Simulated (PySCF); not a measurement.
PySCF input (M06-2X/def2-TZVPD):

```python
from pyscf import gto, scf, dft

mol = gto.M(
    atom='''
    Sn   -0.00000000   -0.00000000   -0.60735660
    Cl    0.00000000    0.00000000    1.78634293
    ''',
    basis='def2-tzvpd',
    ecp='def2-tzvp',
    charge=-1,
    spin=2,
    symmetry='C2v',
    verbose=4,
)

mf = dft.UKS(mol, xc='m062x').density_fit(auxbasis='def2-universal-jkfit')
mf.grids.level = 4
mf.conv_tol = 1e-9
mf.max_cycle = 100
mf.max_memory = 1500
mf.kernel()
if not mf.converged:
    mf = mf.newton()
    mf.kernel(mf.make_rdm1())
mf.analyze()
```

Part of the output, from SCF convergence through the alpha orbital energies:

```
Extra cycle  E= -674.519481296266  delta_E= -4.89e-12  |g|= 7.03e-07  |ddm|= 8.36e-06
converged SCF energy = -674.519481296266  <S^2> = 2.0125474  2S+1 = 3.0083533
**** SCF Summaries ****
Total Energy =                        -674.519481296266122
Nuclear Repulsion Energy =              82.680501208971705
One-electron Energy =                -1185.532170338645756
Two-electron Energy =                  428.332187833407943
Two-electron Coulomb Energy =          474.804146241643423
DFT Exchange-Correlation Energy =      -46.471958408235466
HOMO-LUMO gap [eV] =                     3.125592131483115
Wave-function symmetry = A2
alpha occupancy for each irrep:     A1   A2   B1   B2
                                    10    1    5    5
beta  occupancy for each irrep:     A1   A2   B1   B2
                                    10    1    4    4
**** MO energy ****
alpha MO #1 (A1 #1), energy= -102.417228150744 occ= 1
alpha MO #2 (A1 #2), energy= -9.58090851478197 occ= 1
alpha MO #3 (A1 #3), energy= -7.30058161013514 occ= 1
alpha MO #4 (B1 #1), energy= -7.29961223275057 occ= 1
alpha MO #5 (B2 #1), energy= -7.29961223261174 occ= 1
alpha MO #6 (A1 #4), energy= -5.10776143703431 occ= 1
alpha MO #7 (A1 #5), energy= -3.42163111814843 occ= 1
alpha MO #8 (B2 #2), energy= -3.41965068590974 occ= 1
alpha MO #9 (B1 #2), energy= -3.41965067033656 occ= 1
alpha MO #10 (A1 #6), energy= -0.936065965858796 occ= 1
alpha MO #11 (B2 #3), energy= -0.930584640291445 occ= 1
alpha MO #12 (B1 #3), energy= -0.930584625727134 occ= 1
alpha MO #13 (A1 #7), energy= -0.929494997690263 occ= 1
alpha MO #14 (A2 #1), energy= -0.929494579472455 occ= 1
alpha MO #15 (A1 #8), energy= -0.690482902025039 occ= 1
alpha MO #16 (A1 #9), energy= -0.320286764541322 occ= 1
alpha MO #17 (B1 #4), energy= -0.194375697638657 occ= 1
alpha MO #18 (B2 #4), energy= -0.194375681833308 occ= 1
alpha MO #19 (A1 #10), energy= -0.169569539755486 occ= 1
alpha MO #20 (B1 #5), energy= -0.0130037299404497 occ= 1
alpha MO #21 (B2 #5), energy= -0.0130036607072013 occ= 1
alpha MO #22 (A1 #11), energy= 0.138908889499325 occ= 0
alpha MO #23 (A1 #12), energy= 0.166274213485128 occ= 0
alpha MO #24 (B1 #6), energy= 0.186768973132295 occ= 0
alpha MO #25 (B2 #6), energy= 0.186768985112327 occ= 0
alpha MO #26 (A1 #13), energy= 0.194765271811852 occ= 0
alpha MO #27 (A2 #2), energy= 0.227882076842692 occ= 0
alpha MO #28 (A1 #14), energy= 0.227882925905503 occ= 0
alpha MO #29 (B2 #7), energy= 0.249724037800783 occ= 0
alpha MO #30 (B1 #7), energy= 0.249724144531772 occ= 0
alpha MO #31 (A1 #15), energy= 0.264222003816 occ= 0
alpha MO #32 (A1 #16), energy= 0.322389483396496 occ= 0
alpha MO #33 (B2 #8), energy= 0.32304268413004 occ= 0
alpha MO #34 (B1 #8), energy= 0.323042711808336 occ= 0
alpha MO #35 (A1 #17), energy= 0.36817340504918 occ= 0
alpha MO #36 (A1 #18), energy= 0.395631976771479 occ= 0
alpha MO #37 (A2 #3), energy= 0.395637128287673 occ= 0
alpha MO #38 (B1 #9), energy= 0.425049868624786 occ= 0
alpha MO #39 (B2 #9), energy= 0.42504988716556 occ= 0
alpha MO #40 (A1 #19), energy= 0.456125390439595 occ= 0
alpha MO #41 (A1 #20), energy= 0.474743364739638 occ= 0
alpha MO #42 (A2 #4), energy= 0.474747217523976 occ= 0
alpha MO #43 (B1 #10), energy= 0.532626919831042 occ= 0
alpha MO #44 (B2 #10), energy= 0.532626927416977 occ= 0
alpha MO #45 (A1 #21), energy= 0.550331918416169 occ= 0
alpha MO #46 (A1 #22), energy= 0.589173643756872 occ= 0
alpha MO #47 (B2 #11), energy= 0.706447477297493 occ= 0
alpha MO #48 (B1 #11), energy= 0.706447489945548 occ= 0
alpha MO #49 (A1 #23), energy= 0.779472573367646 occ= 0
alpha MO #50 (B2 #12), energy= 0.835643879917388 occ= 0
alpha MO #51 (B1 #12), energy= 0.835643893627402 occ= 0
alpha MO #52 (A2 #5), energy= 0.849910938463963 occ= 0
alpha MO #53 (A1 #24), energy= 0.849953773987602 occ= 0
alpha MO #54 (A1 #25), energy= 0.947501657652573 occ= 0
alpha MO #55 (B1 #13), energy= 0.951785871899826 occ= 0
alpha MO #56 (B2 #13), energy= 0.951785871889161 occ= 0
alpha MO #57 (B1 #14), energy= 0.957281371376147 occ= 0
alpha MO #58 (B2 #14), energy= 0.95728143707498 occ= 0
alpha MO #59 (A1 #26), energy= 0.972395442958613 occ= 0
alpha MO #60 (A2 #6), energy= 0.972399984890352 occ= 0
alpha MO #61 (A1 #27), energy= 1.05023555414234 occ= 0
alpha MO #62 (B1 #15), energy= 1.13307678420749 occ= 0
alpha MO #63 (B2 #15), energy= 1.13307680251142 occ= 0
alpha MO #64 (A1 #28), energy= 1.17194324473289 occ= 0
alpha MO #65 (A1 #29), energy= 1.36402501168014 occ= 0
alpha MO #66 (A1 #30), energy= 1.40986445155184 occ= 0
alpha MO #67 (A2 #7), energy= 1.40986634398541 occ= 0
alpha MO #68 (B1 #16), energy= 1.46064280233518 occ= 0
alpha MO #69 (B2 #16), energy= 1.46064283445193 occ= 0
alpha MO #70 (A1 #31), energy= 1.58228501465626 occ= 0
alpha MO #71 (A2 #8), energy= 2.16390843614659 occ= 0
alpha MO #72 (A1 #32), energy= 2.16392957131274 occ= 0
alpha MO #73 (B2 #17), energy= 2.21824348674406 occ= 0
alpha MO #74 (B1 #17), energy= 2.2182434959927 occ= 0
alpha MO #75 (A1 #33), energy= 2.23995303385577 occ= 0
alpha MO #76 (A2 #9), energy= 2.31820279844778 occ= 0
alpha MO #77 (A1 #34), energy= 2.31820967765952 occ= 0
alpha MO #78 (B1 #18), energy= 2.33166000910925 occ= 0
alpha MO #79 (B2 #18), energy= 2.33166000907365 occ= 0
alpha MO #80 (B2 #19), energy= 2.38425438021622 occ= 0
alpha MO #81 (B1 #19), energy= 2.38425440082866 occ= 0
alpha MO #82 (B2 #20), energy= 2.51286866671888 occ= 0
alpha MO #83 (B1 #20), energy= 2.5128686739883 occ= 0
alpha MO #84 (B1 #21), energy= 2.52948571207481 occ= 0
alpha MO #85 (B2 #21), energy= 2.5294857120853 occ= 0
alpha MO #86 (A2 #10), energy= 2.56239289162896 occ= 0
alpha MO #87 (A1 #35), energy= 2.56240031471379 occ= 0
alpha MO #88 (A1 #36), energy= 2.64209530711535 occ= 0
alpha MO #89 (B2 #22), energy= 2.71394860711206 occ= 0
alpha MO #90 (B1 #22), energy= 2.7139486326217 occ= 0
alpha MO #91 (A1 #37), energy= 2.72565875955746 occ= 0
alpha MO #92 (A1 #38), energy= 2.77109482681821 occ= 0
alpha MO #93 (A1 #39), energy= 3.49533622662484 occ= 0
alpha MO #94 (B2 #23), energy= 11.0520196362097 occ= 0
alpha MO #95 (B1 #23), energy= 11.0520196423408 occ= 0
alpha MO #96 (A1 #40), energy= 11.2570427019816 occ= 0
alpha MO #97 (A1 #41), energy= 25.4719616109794 occ= 0
alpha MO #98 (A1 #42), energy= 36.322001483648 occ= 0
alpha MO #99 (B2 #24), energy= 36.9478768430333 occ= 0
alpha MO #100 (B1 #24), energy= 36.9478768465519 occ= 0
alpha MO #101 (A1 #43), energy= 37.0682561558357 occ= 0
alpha MO #102 (A1 #44), energy= 113.264264781577 occ= 0
```
